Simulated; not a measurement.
Values are calculated unless marked as measured or tabulated.
Sg3+, 103 electrons, occupied as [Rn] 5f13 6d4 (not the ground configuration).

Code: a radial shooting solver on a logarithmic mesh with Libxc functionals. Model: scalar-relativistic Kohn-Sham, r2SCAN, spin-polarised, spherical densities, finite nucleus; open shells are filled with parallel spins first (spin-orbit coupling, left out, can overturn this in heavy ions); meta-GGA in the generalised Kohn-Sham scheme; Fermi nuclear charge, rms radius 5.97 fm (estimated from 0.836 A^(1/3) + 0.57 fm).

Energy parts (hartree):
| part | energy |
|---|---|
| total | -40456.5611 |
| kinetic | 51258.7391 |
| electron-nucleus | -105645.1116 |
| Hartree | 14542.6734 |
| exchange-correlation | -612.8621 |

Orbitals (lengths in bohr, moments of r in powers of bohr; r(90%) holds 90 % of the orbital's charge):
[
 {"orbital": "1s up", "occ.": "1", "eigenvalue (hartree)": "-6096.923", "<r>": "0.01087", "<r^4>": "8.802e-08", "r(90%)": "0.0205"},
 {"orbital": "1s down", "occ.": "1", "eigenvalue (hartree)": "-6096.923", "<r>": "0.01087", "<r^4>": "8.802e-08", "r(90%)": "0.0205"},
 {"orbital": "2s up", "occ.": "1", "eigenvalue (hartree)": "-1211.123", "<r>": "0.04557", "<r^4>": "0.00001112", "r(90%)": "0.0718"},
 {"orbital": "2s down", "occ.": "1", "eigenvalue (hartree)": "-1211.117", "<r>": "0.04557", "<r^4>": "0.00001112", "r(90%)": "0.0718"},
 {"orbital": "2p up", "occ.": "3", "eigenvalue (hartree)": "-944.1559", "<r>": "0.04465", "<r^4>": "0.00001218", "r(90%)": "0.0734"},
 {"orbital": "2p down", "occ.": "3", "eigenvalue (hartree)": "-944.1500", "<r>": "0.04465", "<r^4>": "0.00001217", "r(90%)": "0.0734"},
 {"orbital": "3s up", "occ.": "1", "eigenvalue (hartree)": "-320.9337", "<r>": "0.1183", "<r^4>": "0.0003922", "r(90%)": "0.174"},
 {"orbital": "3s down", "occ.": "1", "eigenvalue (hartree)": "-320.9224", "<r>": "0.1183", "<r^4>": "0.0003922", "r(90%)": "0.174"},
 {"orbital": "3p up", "occ.": "3", "eigenvalue (hartree)": "-248.8762", "<r>": "0.1262", "<r^4>": "0.0005381", "r(90%)": "0.189"},
 {"orbital": "3p down", "occ.": "3", "eigenvalue (hartree)": "-248.8634", "<r>": "0.1262", "<r^4>": "0.0005381", "r(90%)": "0.189"},
 {"orbital": "3d up", "occ.": "5", "eigenvalue (hartree)": "-199.7075", "<r>": "0.1160", "<r^4>": "0.0004281", "r(90%)": "0.179"},
 {"orbital": "3d down", "occ.": "5", "eigenvalue (hartree)": "-199.6947", "<r>": "0.1160", "<r^4>": "0.0004281", "r(90%)": "0.179"},
 {"orbital": "4s up", "occ.": "1", "eigenvalue (hartree)": "-89.84299", "<r>": "0.2529", "<r^4>": "0.007420", "r(90%)": "0.361"},
 {"orbital": "4s down", "occ.": "1", "eigenvalue (hartree)": "-89.83440", "<r>": "0.2529", "<r^4>": "0.007422", "r(90%)": "0.361"},
 {"orbital": "4p up", "occ.": "3", "eigenvalue (hartree)": "-66.40959", "<r>": "0.2792", "<r^4>": "0.01133", "r(90%)": "0.402"},
 {"orbital": "4p down", "occ.": "3", "eigenvalue (hartree)": "-66.40456", "<r>": "0.2792", "<r^4>": "0.01133", "r(90%)": "0.402"},
 {"orbital": "4d up", "occ.": "5", "eigenvalue (hartree)": "-47.58433", "<r>": "0.2884", "<r^4>": "0.01386", "r(90%)": "0.425"},
 {"orbital": "4d down", "occ.": "5", "eigenvalue (hartree)": "-47.57702", "<r>": "0.2884", "<r^4>": "0.01385", "r(90%)": "0.425"},
 {"orbital": "4f up", "occ.": "7", "eigenvalue (hartree)": "-29.33916", "<r>": "0.2762", "<r^4>": "0.01325", "r(90%)": "0.421"},
 {"orbital": "4f down", "occ.": "7", "eigenvalue (hartree)": "-29.32642", "<r>": "0.2762", "<r^4>": "0.01324", "r(90%)": "0.421"},
 {"orbital": "5s up", "occ.": "1", "eigenvalue (hartree)": "-22.82879", "<r>": "0.5075", "<r^4>": "0.1149", "r(90%)": "0.713"},
 {"orbital": "5s down", "occ.": "1", "eigenvalue (hartree)": "-22.78956", "<r>": "0.5073", "<r^4>": "0.1149", "r(90%)": "0.713"},
 {"orbital": "5p up", "occ.": "3", "eigenvalue (hartree)": "-15.22124", "<r>": "0.5795", "<r^4>": "0.2003", "r(90%)": "0.821"},
 {"orbital": "5p down", "occ.": "3", "eigenvalue (hartree)": "-15.17589", "<r>": "0.5795", "<r^4>": "0.2003", "r(90%)": "0.821"},
 {"orbital": "5d up", "occ.": "5", "eigenvalue (hartree)": "-8.54264", "<r>": "0.6599", "<r^4>": "0.3611", "r(90%)": "0.953"},
 {"orbital": "5d down", "occ.": "5", "eigenvalue (hartree)": "-8.49567", "<r>": "0.6597", "<r^4>": "0.3602", "r(90%)": "0.953"},
 {"orbital": "5f up", "occ.": "7", "eigenvalue (hartree)": "-2.38017", "<r>": "0.8467", "<r^4>": "1.295", "r(90%)": "1.30"},
 {"orbital": "5f down", "occ.": "6", "eigenvalue (hartree)": "-2.32267", "<r>": "0.8403", "<r^4>": "1.226", "r(90%)": "1.29"},
 {"orbital": "6s up", "occ.": "1", "eigenvalue (hartree)": "-4.60462", "<r>": "1.077", "<r^4>": "2.388", "r(90%)": "1.53"},
 {"orbital": "6s down", "occ.": "1", "eigenvalue (hartree)": "-4.53877", "<r>": "1.069", "<r^4>": "2.300", "r(90%)": "1.51"},
 {"orbital": "6p up", "occ.": "3", "eigenvalue (hartree)": "-2.70169", "<r>": "1.345", "<r^4>": "5.989", "r(90%)": "1.93"},
 {"orbital": "6p down", "occ.": "3", "eigenvalue (hartree)": "-2.59135", "<r>": "1.325", "<r^4>": "5.622", "r(90%)": "1.89"},
 {"orbital": "6d up", "occ.": "4", "eigenvalue (hartree)": "-1.18214", "<r>": "1.892", "<r^4>": "25.72", "r(90%)": "2.79"},
 {"orbital": "6d down", "occ.": "0", "eigenvalue (hartree)": "-1.02444", "<r>": "1.895", "<r^4>": "27.37", "r(90%)": "2.83"}
]

The highest occupied level is 6d up at -32.168 eV. The spin density at the nucleus is -173.9 e/bohr^3 (1s 0.0, 2s -13.2, 3s -13.2, 4s 36.6, 5s -50.6, 6s -133.5). The density falls to 0.001 e/bohr^3 at r = 3.62 bohr. Spin moment in Bohr magnetons: 5.

The calculation behind this took 0.43 s (wall time) on one thread (processor not recorded).
